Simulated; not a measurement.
Charge is removed step by step from the 4s1/2 level of neutral actinium, starting from [Rn] 6d1 7s2. Method: Dirac Kohn-Sham, PBE, spin-unpolarised, spherical densities, finite nucleus; open shells fill j = l - 1/2 first; Fermi nuclear charge, rms radius 5.6697 fm; computed with a radial shooting solver on a logarithmic mesh with Libxc functionals.

[
 {"removed (e)": "0", "E - E(0) (eV)": "0.000", "eigenvalue (eV)": "-1219.1", "E minus straight line (eV)": "0.000"},
 {"removed (e)": "0.1", "E - E(0) (eV)": "122.10", "eigenvalue (eV)": "-1222.9", "E minus straight line (eV)": "-1.707"},
 {"removed (e)": "0.2", "E - E(0) (eV)": "244.57", "eigenvalue (eV)": "-1226.6", "E minus straight line (eV)": "-3.041"},
 {"removed (e)": "0.3", "E - E(0) (eV)": "367.42", "eigenvalue (eV)": "-1230.4", "E minus straight line (eV)": "-4.000"},
 {"removed (e)": "0.4", "E - E(0) (eV)": "490.64", "eigenvalue (eV)": "-1234.2", "E minus straight line (eV)": "-4.581"},
 {"removed (e)": "0.5", "E - E(0) (eV)": "614.25", "eigenvalue (eV)": "-1238.0", "E minus straight line (eV)": "-4.781"},
 {"removed (e)": "0.6", "E - E(0) (eV)": "738.24", "eigenvalue (eV)": "-1241.8", "E minus straight line (eV)": "-4.599"},
 {"removed (e)": "0.7", "E - E(0) (eV)": "862.61", "eigenvalue (eV)": "-1245.7", "E minus straight line (eV)": "-4.032"},
 {"removed (e)": "0.8", "E - E(0) (eV)": "987.37", "eigenvalue (eV)": "-1249.5", "E minus straight line (eV)": "-3.078"},
 {"removed (e)": "0.9", "E - E(0) (eV)": "1112.5", "eigenvalue (eV)": "-1253.5", "E minus straight line (eV)": "-1.735"},
 {"removed (e)": "1", "E - E(0) (eV)": "1238.1", "eigenvalue (eV)": "-1257.4", "E minus straight line (eV)": "0.000"}
]

Removing the whole electron costs 1238.1 eV by Delta-SCF, against 1219.1 eV from minus the eigenvalue at the starting occupation. Slater's transition state (half an electron removed) gives 1238.0 eV. Integrating minus the eigenvalue over the occupation (Janak's theorem) gives 1238.1 eV. The mean slope of the eigenvalue, de/dn, is 38.2 eV per electron.

Time and hardware: 11 timed runs behind this needed 0.2 to 0.21 s of wall time each (median 0.21 s), on one thread (processor not recorded).
